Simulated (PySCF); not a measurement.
H₂Cl₂NTi (SMILES [NH2][Ti+]([Cl])[Cl]), charge +1, singlet, geometry from GFN2-xTB (such geometries of metal compounds can be far from the true shape) (the multiplicity is a formal guess); BHANDHLYP/6-31G in PySCF.

This input is right and runs as meant.

Here is a job for PySCF.
```python
from pyscf import gto, scf, dft

mol = gto.Mole()
mol.atom = '''
    Ti   -0.22476893    0.03578047    0.59646655
    Cl   -0.72232766   -1.47853089   -0.80169803
    Cl    0.20759172    1.70153614   -0.64203661
    N     1.39717027   -0.47082339    1.24008811
    H     2.19174945    0.15941754    1.41050290
    H     1.72348616   -1.44191339    1.33010498
'''
mol.basis = '6-31g'
mol.charge = 1
mol.verbose = 4
mol.build()

mf = dft.RKS(mol)
mf.xc = 'bhandhlyp'
mf.kernel()
```

It converges to -1825.43533 Eh.

Edit:
```diff
 mf = dft.RKS(mol)
-mf.xc = 'bhandhlyp'
+mf = mf.define_xc_('0.5*HF + 0.5*B88, LYP', xctype='GGA')
 mf.kernel()
```

Q: What does the program do after this edit?

A: The hybrid was given through define_xc_ with an HF term. The run ends without an error, but the exact-exchange term is dropped: -1774.18477 Eh against -1825.43533 Eh for the correct input.

Edit:
```diff
 mf = dft.RKS(mol)
-mf.xc = 'bhandhlyp'
+mf.xc = '0.5*HF + 0.5*B88 + LYP'
 mf.kernel()
```

Q: Predict the outcome of the edited job.

A: The text has no comma between exchange and correlation. The program stops before any SCF cycle: `KeyError: "LibXCFunctional: name 'LYP' not found."`.
